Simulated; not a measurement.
Reaction (redistribution): `[AlH2][CH2][SiH2][SeH]` + `[OH][Ti]([F])([F])[F]` → `[OH][Ti]([F])([F])[SeH]` + `F[SiH2][CH2][AlH2]`

Gas-phase electronic energies from the program, PBE0-D4/def2-TZVP geometries. CCSD(T)/CBS is the MP2 limit (def2-TZVPP, def2-QZVPP) plus CCSD(T) − MP2 in def2-TZVPP, frozen cores. Functionals use def2-TZVPP. B3LYP here is the variant with VWN-RPA as its local correlation; programs differ in this. For Se, Ti outer-core shells are correlated without core-valence functions, which leaves a few kJ/mol of doubt a bond. Scalar relativity is left out up to krypton. One conformer a species, not always the lowest. Close contacts that the SMILES don't draw, and that count in the energies: Se···Al 2.70 Å in `[AlH2][CH2][SiH2][SeH]`.

`[AlH2][CH2][SiH2][SeH]`:

```xyz
11

Al   -1.160   -0.261   -1.029
C     0.461    0.872   -0.672
Si    0.694    0.431    1.089
Se   -0.529   -1.584    1.245
H    -1.058   -1.380   -2.155
H    -2.555    0.370   -0.593
H     0.309    1.943   -0.822
H     1.301    0.535   -1.286
H     2.052    0.131    1.612
H    -0.039    1.299    2.042
H     0.524   -2.356    0.568
```

`[OH][Ti]([F])([F])[F]`:

```xyz
6

O     0.703   -0.247   -1.119
Ti   -0.196    0.206    0.327
F    -0.163    1.947    0.498
F    -1.849   -0.355    0.199
F     0.520   -0.551    1.733
H     0.985   -1.000   -1.638
```

`[OH][Ti]([F])([F])[SeH]`:

Z-matrix (Å, degrees):
```
Ti
F 1 1.753
F 1 1.751 2 109.0
O 1 1.758 2 111.7 3 125.1
Se 1 2.422 2 110.4 3 -120.0
H 4 0.958 1 141.5 2 -142.5
H 5 1.473 1 89.5 2 62.4
```

`F[SiH2][CH2][AlH2]`:

```xyz
10

F    -2.760    0.344   -0.318
Si   -1.387   -0.072    0.402
C     0.065    0.290   -0.670
Al    1.824   -0.161    0.051
H    -1.319    0.695    1.672
H    -1.483   -1.524    0.702
H    -0.066   -0.261   -1.610
H     0.057    1.364   -0.892
H     2.449   -1.589   -0.240
H     2.621    0.913    0.902
```

```json
{"level": "PBE-D4", "ΔE (kcal/mol)": "11.1", "difference from CCSD(T)/CBS": "5.6"}
{"level": "r2SCAN-D4", "ΔE (kcal/mol)": "8.6", "difference from CCSD(T)/CBS": "3.1"}
{"level": "PBE0-D4", "ΔE (kcal/mol)": "10.2", "difference from CCSD(T)/CBS": "4.7"}
{"level": "B3LYP-D4", "ΔE (kcal/mol)": "5.7", "difference from CCSD(T)/CBS": "0.2"}
{"level": "ωB97X-V", "ΔE (kcal/mol)": "9.1", "difference from CCSD(T)/CBS": "3.6"}
{"level": "ωB97M-V", "ΔE (kcal/mol)": "8.2", "difference from CCSD(T)/CBS": "2.7"}
{"level": "B2PLYP", "ΔE (kcal/mol)": "3.5", "difference from CCSD(T)/CBS": "-2.0"}
{"level": "PBE", "ΔE (kcal/mol)": "9.8", "difference from CCSD(T)/CBS": "4.3"}
{"level": "r2SCAN", "ΔE (kcal/mol)": "8.4", "difference from CCSD(T)/CBS": "2.9"}
{"level": "PBE0", "ΔE (kcal/mol)": "9.1", "difference from CCSD(T)/CBS": "3.6"}
{"level": "B3LYP", "ΔE (kcal/mol)": "3.7", "difference from CCSD(T)/CBS": "-1.8"}
{"level": "HF/def2-TZVPP", "ΔE (kcal/mol)": "1.7", "difference from CCSD(T)/CBS": "-3.8"}
{"level": "MP2/def2-TZVPP", "ΔE (kcal/mol)": "5.3", "difference from CCSD(T)/CBS": "-0.2"}
{"level": "SCS-MP2/def2-TZVPP", "ΔE (kcal/mol)": "4.6", "difference from CCSD(T)/CBS": "-0.9"}
{"level": "CCSD/def2-TZVPP", "ΔE (kcal/mol)": "6.2", "difference from CCSD(T)/CBS": "0.7"}
{"level": "CCSD(T)/def2-TZVPP", "ΔE (kcal/mol)": "6.0", "difference from CCSD(T)/CBS": "0.5"}
{"level": "HF/def2-QZVPP", "ΔE (kcal/mol)": "1.2", "difference from CCSD(T)/CBS": "-4.3"}
{"level": "MP2/def2-QZVPP", "ΔE (kcal/mol)": "4.9", "difference from CCSD(T)/CBS": "-0.6"}
{"level": "SCS-MP2/def2-QZVPP", "ΔE (kcal/mol)": "4.3", "difference from CCSD(T)/CBS": "-1.2"}
{"level": "HF/CBS(def2)", "ΔE (kcal/mol)": "1.2", "difference from CCSD(T)/CBS": "-4.3"}
{"level": "MP2/CBS(def2)", "ΔE (kcal/mol)": "4.9", "difference from CCSD(T)/CBS": "-0.6"}
{"level": "CCSD/CBS(def2)", "ΔE (kcal/mol)": "5.7", "difference from CCSD(T)/CBS": "0.2"}
{"level": "CCSD(T)/CBS", "ΔE (kcal/mol)": "5.5", "difference from CCSD(T)/CBS": "0"}
```

Largest T1 diagnostic among the species: 0.023, so the coupled-cluster value is less sure than usual.

In def2-TZVPP, CCSD(T) changes the Hartree–Fock value by +4.3 kcal/mol (the triples alone add −0.2 kcal/mol) and MP2 changes it by +3.6 kcal/mol. The D4 term adds +2.1 kcal/mol with B3LYP and +1.1 kcal/mol with PBE0; it sums over pairs of atoms, weighted by their polarisabilities, and B3LYP, whose exchange is more repulsive, gets the larger term.

CCSD(T)/CBS has its own doubt, a few kJ/mol and more with outer-core shells, so smaller differences from it don't rank the levels.

Wall times of runs on species here (6 to 11 atoms): PBE-D4/def2-TZVPP single point (4 runs), 1.8 to 4 s each on 2 to 4 threads; B3LYP-D4/def2-TZVPP single point (4 runs), 3.3 to 8.5 s each on 2 to 4 threads; wB97X-V/def2-TZVPP single point (4 runs), 6 to 14 s each on 2 to 4 threads; MP2/def2-QZVPP single point (4 runs), 3.7 to 28 s each on 2 to 4 threads, plus one NVIDIA H100 GPU for one of the runs; PBE0-D4/def2-TZVP relaxation (4 runs), 16 to 49 s each on 2 to 4 threads, plus one NVIDIA H100 GPU for one of the runs; PBE0-D4/def2-TZVP vibrational analysis (3 runs), 54 s to 3.2 min each on 2 to 4 threads. They ran on various AMD EPYC and Arm Neoverse processors (where recorded). Some hosts and some GPUs were shared with other jobs. The program was a development build.
